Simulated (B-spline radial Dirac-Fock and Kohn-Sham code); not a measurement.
## Photoelectron lines of Xe⁴⁺ at 5280 eV

System: xenon as Xe⁴⁺, [Kr] 4d10 5s2 5p2.

Input file task.json (cfg lists n, l and occupation; rrms is the nuclear radius in fm):

```json
{"items": [{
  "Z": 54,
  "q": 4,
  "cfg": [[1, 0, 2], [2, 0, 2], [2, 1, 6], [3, 0, 2], [3, 1, 6], [3, 2, 10], [4, 0, 2], [4, 1, 6], [4, 2, 10], [5, 0, 2], [5, 1, 2]],
  "A": 132,
  "rrms": 4.7859,
  "do": ["binding", "quiet", "photo"],
  "hv": [135.0, 148.0, 264.0, 323.0, 378.0, 691.0, 775.0, 955.0, 1160.0, 1200.0, 1590.0, 1600.0, 2780.0, 2860.0, 5280.0, 6530.0, 8120.0, 10600.0, 19000.0, 22000.0, 24700.0, 29000.0, 31800.0, 86900.0]
}]}
```

Command: `python xray_run.py task.json out`

Level of theory: independent-particle photoionisation in a Dirac-Hartree-Slater potential with a Latter tail, all multipoles, thresholds from Dirac-Fock ΔSCF; a radial finite-basis atomic code. The asymmetry parameter β is from the dipole term alone. Kinetic energies are from the vacuum level. Open shells are spread statistically over j, without multiplet splitting.

The last column is dσ/dΩ = σ/(4π) · [1 − (β/2) P₂(cos θ)] at θ = 0° from the beam of unpolarised light.

```csv
subshell,electrons,binding (eV),kinetic (eV),σ (kb),β,dσ/dΩ (kb/sr)
L2 (2p1/2),2,5158.2,121.8,45.1,1.02,1.75
L3 (2p3/2),4,4837.8,442.2,81.2,1.27,2.35
M1 (3s),2,1201.6,4078.4,6.01,1.99,≈ 0
M2 (3p1/2),2,1055.5,4224.5,6.28,1.53,0.117
M3 (3p3/2),4,993.4,4286.6,11.3,1.60,0.182
M4 (3d3/2),4,739.4,4540.6,3.99,1.07,0.147
M5 (3d5/2),6,726.7,4553.3,5.55,1.02,0.218
N1 (4s),2,271.8,5008.2,1.36,1.99,≈ 0
N2 (4p1/2),2,218.1,5061.9,1.23,1.53,0.0231
N3 (4p3/2),4,205.7,5074.3,2.21,1.59,0.0358
N4 (4d3/2),4,117.2,5162.8,0.651,1.05,0.0247
N5 (4d5/2),6,115.3,5164.7,0.904,0.99,0.0364
O1 (5s),2,66.44,5213.6,0.248,1.99,≈ 0
O2 (5p1/2),0.67,53.89,5226.1,0.0650,1.53,0.00122
O3 (5p3/2),1.33,52.06,5227.9,0.116,1.59,0.00189
```

Branching ratios of the spin-orbit partners (statistical value in brackets): 2p 1.80 (2.00), 3p 1.81 (2.00), 3d 1.39 (1.50), 4p 1.79 (2.00), 4d 1.39 (1.50), 5p 1.79 (2.00).

Run: 4.3 s of CPU time on 1 thread of Intel(R) Xeon(R) Platinum 8375C CPU @ 2.90GHz (shared host), peak memory 0.45 GiB.

Values without a named source are computed, but for edge energies of neutral atoms, which are taken from tables.
